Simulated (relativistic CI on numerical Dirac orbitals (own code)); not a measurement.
## Electric-dipole lines of No99+

These numbers are calculated, not measured: Dirac-Coulomb-Breit CI, separate exchange-only KLI orbitals for each configuration, QED by a radiative potential, unscaled Slater integrals (own radial code, finite nucleus).

Configurations in the expansion (outside the closed core 1s2): 2s, 2p, 3s, 3p, 3d, 4s, 4p, 4d, 4f, 5s, 5p, 5d, 5f, 5g, 6s, 6p, 6d. Levels of other configurations are missing.

```csv
λ vac (Å),Lower,Upper,A (s⁻¹),log gf,S velocity/length
0.4666,2p 2P°_3/2 [3],4d 2D_5/2 [14],2.07e+15,-0.39,1.00
0.4688,2p 2P°_1/2 [2],3d 2D_3/2 [7],6.69e+15,-0.05,1.00
0.5028,2s 2S_1/2 [1],3p 2P°_1/2 [5],3.59e+15,-0.57,1.00
0.6230,2p 2P°_3/2 [3],3d 2D_5/2 [8],6.32e+15,0.34,1.00
1.2041,3p 2P°_3/2 [6],5d 2D_5/2 [21],3.48e+14,-0.34,1.00
1.2050,3d 2D_3/2 [7],5f 2F°_5/2 [20],4.74e+14,-0.21,1.00
1.2592,3d 2D_5/2 [8],5f 2F°_7/2 [23],4.56e+14,-0.06,1.00
1.3669,3p 2P°_1/2 [5],4d 2D_3/2 [12],4.74e+14,-0.27,1.00
1.6830,2s 2S_1/2 [1],2p 2P°_3/2 [3],2.90e+14,-0.31,1.02
1.7279,3p 2P°_3/2 [6],4d 2D_5/2 [14],6.89e+14,0.27,1.00
1.7300,3d 2D_3/2 [7],4f 2F°_5/2 [13],1.37e+15,0.57,1.00
1.8309,3d 2D_5/2 [8],4f 2F°_7/2 [15],1.37e+15,0.74,1.00
2.0476,3p 2P°_3/2 [6],4s 2S_1/2 [9],3.72e+14,-0.33,1.00
3.7162,4p 2P°_3/2 [11],5d 2D_5/2 [21],1.40e+14,0.24,1.00
3.7207,4d 2D_3/2 [12],5f 2F°_5/2 [20],2.45e+14,0.49,1.00
3.9077,4f 2F°_5/2 [13],5g 2G_7/2 [22],4.22e+14,0.89,1.00
3.9080,4d 2D_5/2 [14],5f 2F°_7/2 [23],2.58e+14,0.67,1.00
3.9945,4f 2F°_7/2 [15],5g 2G_9/2 [24],4.24e+14,1.01,1.00
4.4753,4p 2P°_3/2 [11],5s 2S_1/2 [16],1.21e+14,-0.14,1.00
5.6692,3s 2S_1/2 [4],3p 2P°_3/2 [6],4.74e+13,-0.04,1.01
5.8642,3p 2P°_1/2 [5],3d 2D_3/2 [7],2.98e+13,-0.21,1.00
6.8481,5p 2P°_3/2 [18],6d 2D_5/2 [29],4.09e+13,0.24,1.00
8.3395,5p 2P°_3/2 [18],6s 2S_1/2 [25],4.78e+13,0.00,1.00
13.688,4s 2S_1/2 [9],4p 2P°_3/2 [11],1.15e+13,0.11,1.01
14.116,4p 2P°_1/2 [10],4d 2D_3/2 [12],9.15e+12,0.04,1.01
27.196,5s 2S_1/2 [16],5p 2P°_3/2 [18],3.76e+12,0.22,1.01
28.004,5p 2P°_1/2 [17],5d 2D_3/2 [19],3.22e+12,0.18,1.01
47.648,6s 2S_1/2 [25],6p 2P°_3/2 [27],1.49e+12,0.31,1.02
49.025,6p 2P°_1/2 [26],6d 2D_3/2 [28],1.32e+12,0.28,1.02
112.71,5p 2P°_3/2 [18],5d 2D_5/2 [21],6.38e+10,-0.14,0.99
```

Terms are leading LS components. Brackets give the number of a level in order of energy, since labels repeat. The list gives strong lines, with weight on those to low levels. Levels whose partners in the same complex of configurations lie outside the list can be far off, and so can their lines. Rates are taken at the computed energies, electric ones in the length gauge. A velocity-to-length ratio far from 1 marks an uncertain rate.

At this charge energies of transitions that change n are usually good to better than 1 %, and those within a shell (Δn = 0) to a few per cent.

Time and hardware: the calculation behind this took 1.3 s (wall time) on one thread (processor not recorded).
